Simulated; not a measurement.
A set of 12 reactions (ligand exchange), with CCSD(T)/CBS values in kJ/mol:

| reaction | ΔE |
| --- | --- |
| `C[O][Al]([F])[Cl]` + H₂S → `C[O][Al]([F])[SH]` + HCl | 46.3 |
| `B[Si](Cl)(Cl)Cl` + `COCN` → `BNCOC` + `Cl[SiH](Cl)Cl` | -162.5 |
| `C[SiH]([SiH3])[SiH3]` + `[NH2][AlH2]` → `C[SiH]([SiH3])[NH][AlH2]` + SiH₄ | -48.9 |
| `O[SiH2]N[Si](O)(O)O` + `PS` → `O[SiH2]PS` + `N[Si](O)(O)O` | 57.4 |
| `C[O][Ge]([F])([F])[F]` + `CC(=O)O` → `CC(=O)[O][Ge]([F])([F])[F]` + CH₃OH | 9.3 |
| `OB([SiH3])Cl` + `[SiH3]C[SeH]` → `[SiH3]C[Se][SiH3]` + `OBCl` | -78.9 |
| `C#C[SiH2]N` + `N[SiH](O)F` → `N[SiH2]O[SiH](N)F` + `C#C` | -85.8 |
| `FC([SiH3])[TeH]` + PH₃ → `P[TeH]` + `FC[SiH3]` | -60.3 |
| `C[S][GaH2]` + `[SiH3]CS` → `[SiH3]C[S][GaH2]` + CH₃SH | -2.5 |
| `C=C=C(C)BCl` + `N=C=O` → `O=C=NBCl` + `C=C=CC` | -63.4 |
| `F[SiH2]N[SiH2]Cl` + `N=C=O` → `O=C=N[SiH2]Cl` + `N[SiH2]F` | -27.0 |
| `F[SiH](F)[Si](F)(F)F` + `O[Si](Cl)(Cl)Cl` → `F[Si](F)(F)O[Si](Cl)(Cl)Cl` + `F[SiH2]F` | -159.1 |

Computed with an electronic-structure code on PBE0-D4/def2-TZVP structures; ΔE is electronic, products minus reactants. CBS: MP2 limit from def2 TZ/QZ plus the TZ coupled-cluster correction, frozen cores. This one scheme is used for every species. DFT in def2-TZVPP. B3LYP here is the variant with VWN-RPA as its local correlation; programs differ in this. def2 core potentials past Kr. For Ga, Ge, Se, Te outer-core shells are correlated without core-valence functions, which leaves a few kJ/mol of doubt a bond. Scalar relativity is left out up to krypton. One conformer a species, not always the lowest. Close contacts that the SMILES don't draw, and that count in the energies: Ge···O 2.15 Å in `CC(=O)[O][Ge]([F])([F])[F]`.

Task: Give the mean, mean absolute and largest difference (level minus CCSD(T)/CBS, kJ/mol) for: r2SCAN-D4, PBE0-D4, B3LYP-D4, ωB97M-V, B2PLYP, PBE, PBE0, B3LYP, HF/def2-TZVPP, MP2/def2-TZVPP, CCSD/def2-TZVPP, MP2/def2-QZVPP, HF/CBS(def2), MP2/CBS(def2). (Estimate.)

Result: the program gave:
```json
{"level": "r2SCAN-D4", "mean": "0.9", "mean absolute": "3.2", "largest": "7.9"}
{"level": "PBE0-D4", "mean": "2.1", "mean absolute": "6.1", "largest": "19.1"}
{"level": "B3LYP-D4", "mean": "0.1", "mean absolute": "2.4", "largest": "6.6"}
{"level": "ωB97M-V", "mean": "-0.5", "mean absolute": "1.9", "largest": "-3.6"}
{"level": "B2PLYP", "mean": "-0.5", "mean absolute": "3.4", "largest": "-6.0"}
{"level": "PBE", "mean": "5.4", "mean absolute": "10.6", "largest": "39.3"}
{"level": "PBE0", "mean": "2.5", "mean absolute": "7.7", "largest": "22.7"}
{"level": "B3LYP", "mean": "0.7", "mean absolute": "6.1", "largest": "12.0"}
{"level": "HF/def2-TZVPP", "mean": "-4.7", "mean absolute": "12.3", "largest": "-25.8"}
{"level": "MP2/def2-TZVPP", "mean": "-1.8", "mean absolute": "3.4", "largest": "-7.6"}
{"level": "CCSD/def2-TZVPP", "mean": "-0.2", "mean absolute": "2.5", "largest": "6.5"}
{"level": "MP2/def2-QZVPP", "mean": "-2.1", "mean absolute": "3.1", "largest": "-8.0"}
{"level": "HF/CBS(def2)", "mean": "-5.2", "mean absolute": "13.3", "largest": "-29.3"}
{"level": "MP2/CBS(def2)", "mean": "-2.1", "mean absolute": "3.1", "largest": "-9.8"}
```

The largest T1 diagnostic in the set is 0.018, for `N=C=O` (customary mark 0.02).

CCSD(T)/CBS is a level of theory with its own doubt, and the functionals carry their triple-zeta basis error, so these figures describe this set and don't rank the functionals.

Wall times of runs on species here (2 to 15 atoms): PBE0-D4/def2-TZVPP single point (47 runs), 0.2 to 24 s each on 2 to 4 threads, plus one NVIDIA H100 GPU for 5 of the runs; r2SCAN-D4/def2-TZVPP single point (47 runs), 0.45 to 21 s each on 2 to 4 threads, plus one NVIDIA H100 GPU for 5 of the runs; wB97M-V/def2-TZVPP single point (47 runs), 0.7 to 34 s each on 2 to 4 threads, plus one NVIDIA H100 GPU for 5 of the runs; CCSD(T)/def2-QZVPP single point (18 runs), 0.95 s to 4.8 min each on 2 to 4 threads, plus one NVIDIA H100 GPU for 6 of the runs; CCSD(T)/def2-TZVPP single point (47 runs), 0.25 s to 4.9 min each on 2 to 4 threads, plus one NVIDIA H100 GPU for 12 of the runs; PBE0-D4/def2-TZVP vibrational analysis (37 runs), 1.5 s to 4 min each on 2 to 4 threads, plus one NVIDIA H100 GPU for 2 of the runs. They ran on various AMD EPYC, Arm Neoverse and Intel Xeon processors (where recorded). Some hosts and some GPUs were shared with other jobs. The program was a development build.
